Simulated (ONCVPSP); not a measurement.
**Building the ONCV potential for fluorine (F) (PBEsol, scalar-relativistic).**

ONCVPSP 4.0.1 was run on this input:

```
# ATOM AND REFERENCE CONFIGURATION
# atsym  z   nc   nv     iexc    psfile
  F 9.00    1    2  -116133      upf
#
#   n    l    f
    1    0    2.00
    2    0    2.00
    2    1    5.00
#
# PSEUDOPOTENTIAL AND OPTIMIZATION
# lmax
    1
#
#   l,   rc,      ep,       ncon, nbas, qcut
    0    0.50    0.00    4    8   14.00
    1    1.40    0.00    4    9    9.80
#
# LOCAL POTENTIAL
# lloc, lpopt,  rc(5),   dvloc0
    4    2    0.40    3.00
#
# VANDERBILT-KLEINMAN-BYLANDER PROJECTORs
# l, nproj, debl
    0    1    1.60
    1    2    2.00
#
# MODEL CORE CHARGE
# icmod, fcfact, rcfact
    0    0.00    0.00
#
# LOG DERIVATIVE ANALYSIS
# epsh1, epsh2, depsh
   -3.00    5.00    0.02
#
# OUTPUT GRID
# rlmax, drl
    6.00    0.01
#
# TEST CONFIGURATIONS
# ncnf
    4
# nvcnf
#   n    l    f
    2
    2    0    2.00
    2    1    4.00
#
    2
    2    0    2.00
    2    1    3.00
#
    2
    2    0    2.00
    2    1    2.00
#
    2
    2    0    1.00
    2    1    5.00
#
```

Command:

```bash
oncvpsp.x < F.dat > F.out
```

Output (shortened: citation, most of the input echo, consistency checks and plot data are left out):

```
ONCVPSP  (Optimized Norm-Conservinng Vanderbilt PSeudopotential)
scalar-relativistic version 4.0.1

#   n    l    f        energy (Ha)
    1    0    2.00    -2.4297297E+01
    2    0    2.00    -1.0922101E+00
    2    1    5.00    -4.0614829E-01

Reference configufation results
  iterations    20
  all-electron total energy (Ha)   -9.94479506D+01

Begin loop to  construct optimized pseudo wave functions
and semi-local pseudopoentials for all angular momenta

Calculating optimized projector #   1

 for l=   0

    Fraction of norm inside rc  0.093157
    Optimizing pswf for qcut=  13.96 a_B^-1,  ecut=  97.47 Ha
    Residual kinetic energy error=  1.06D+01 Ha
 ERROR pspot:  first pseudo wave function has node,          program will stop
 ERROR pspot: try changing psp parameters for this l
```

The run stopped because the optimised pseudo-wave of the first projector has a node, so the radial equation cannot be inverted for a potential.

The run took about 0.27 s on one core of a shared server CPU.
